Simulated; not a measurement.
The structure below was handed to an optimiser as a first guess. SiGeBr2, start arrangement: two intended bridges, folded.

```xyz
4

Si    -0.3838    -0.5030    -1.3860
Ge    -0.3838    -0.5030     1.3860
Br     1.6906    -0.5030     0.0000
Br    -0.9231     1.5091     0.0000
```
Charge 0, spin multiplicity 1.

Where does a relaxation with PBE0-D3(BJ)/def2-TZVP, restricted as run take it?

After 6 energy evaluations the energy has fallen by 49.3 kJ/mol and the atoms rearrange to a network that is three-dimensional, 5 bonds (2 Br with 2 neighbours, 1 Ge with 3 neighbours, 1 Si with 3 neighbours). Against the start: Newly counted as bonds: Si1–Ge2 (2.77 → 2.43 Å). The end point (Cs): minimum.

Final geometry:
```xyz
4

Si    -0.4059    -0.5283    -1.1788
Ge    -0.4469    -0.5818     1.2455
Br     1.7866    -0.4898    -0.0334
Br    -0.9339     1.6000    -0.0333
```

Bonds are judged by distance (1.2 times the sum of covalent radii, 1.32 for bridging hydrogen, 1.5 where pieces are held stiffly; atoms across a flat four-ring of two O, N, S or halogen bridges, and doubly bridged s-block atoms, are not joined).
